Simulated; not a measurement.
Reactions of `C[O][Zr]1234([NH2])([N](C)C)[CH]5[CH]1[CH]2[CH]3[CH]54`.

Computed with an electronic-structure code on PBE0-D4/def2-TZVP structures; ΔE is electronic, products minus reactants. CCSD(T)/CBS adds triple-zeta CCSD(T) − MP2 to the extrapolated MP2 energy (def2 sets, frozen cores). This one scheme is used for every species. def2 core potentials past Kr. For Zr outer-core shells are correlated without core-valence functions, which leaves a few kJ/mol of doubt a bond. One conformer a species, not always the lowest. Close contacts that the SMILES don't draw, and that count in the energies: H···Zr 2.69 Å in `C[O][Zr]1234([CH3])([N](C)C)[C@H]5[C@@H]1[C@@H]2[C@@H]3[C@H]54`.

Question: Order these by ΔE at CCSD(T)/CBS, lowest first. (Best estimate.)
A. `C[O][Zr]1234([NH2])([N](C)C)[C@H]5[C@@H]1[C@@H]2[C@@H]3[C@H]54` + NH₃ → `C[N](C)[Zr]1234([NH2])([NH2])[C@H]5[C@@H]1[C@@H]2[C@@H]3[C@H]54` + CH₃OH
B. `C[O][Zr]1234([NH2])([N](C)C)[C@H]5[C@@H]1[C@@H]2[C@@H]3[C@H]54` + H₂O → `C[O][Zr]1234([OH])([N](C)C)[C@H]5[C@@H]1[C@@H]2[C@@H]3[C@H]54` + NH₃
C. `C[O][Zr]1234([NH2])([N](C)C)[C@H]5[C@@H]1[C@@H]2[C@@H]3[C@H]54` + `[CH3][AlH][CH]=O` → `C[O][Zr]1234([CH3])([N](C)C)[C@H]5[C@@H]1[C@@H]2[C@@H]3[C@H]54` + `[NH2][AlH][CH]=O`
D. `C[O][Zr]1234([NH2])([N](C)C)[C@H]5[C@@H]1[C@@H]2[C@@H]3[C@H]54` + HCl → `C[O][Zr]1234([Cl])([N](C)C)[C@H]5[C@@H]1[C@@H]2[C@@H]3[C@H]54` + NH₃
E. `C[O][Zr]1234([NH2])([N](C)C)[C@H]5[C@@H]1[C@@H]2[C@@H]3[C@H]54` + CH₄ → `C[O][Zr]1234([CH3])([N](C)C)[C@H]5[C@@H]1[C@@H]2[C@@H]3[C@H]54` + NH₃
F. `C[O][Zr]1234([NH2])([N](C)C)[C@H]5[C@@H]1[C@@H]2[C@@H]3[C@H]54` + H–F → `C[O][Zr]1234([F])([N](C)C)[C@H]5[C@@H]1[C@@H]2[C@@H]3[C@H]54` + NH₃

Answer: D (-125.3 kJ/mol), F (-116.0 kJ/mol), B (-58.6 kJ/mol), C (-12.6 kJ/mol), A (+76.7 kJ/mol), E (+93.7 kJ/mol).

Largest T1 diagnostic: 0.015, for `[NH2][AlH][CH]=O`.

Wall-clock times of runs on species here (2 to 29 atoms): PBE0-D4/def2-TZVP vibrational analysis (8 runs), 0.8 s to 2.2 min each on 2 threads; PBE0-D4/def2-TZVP relaxation (14 runs), 0.65 s to 1.8 min each on 2 to 11 threads, plus one NVIDIA H100 GPU for 6 of the runs. They ran on AMD EPYC 7R13 or Arm Neoverse V1 (where recorded). Some hosts and some GPUs were shared, so the times are rough. The program was a development build.
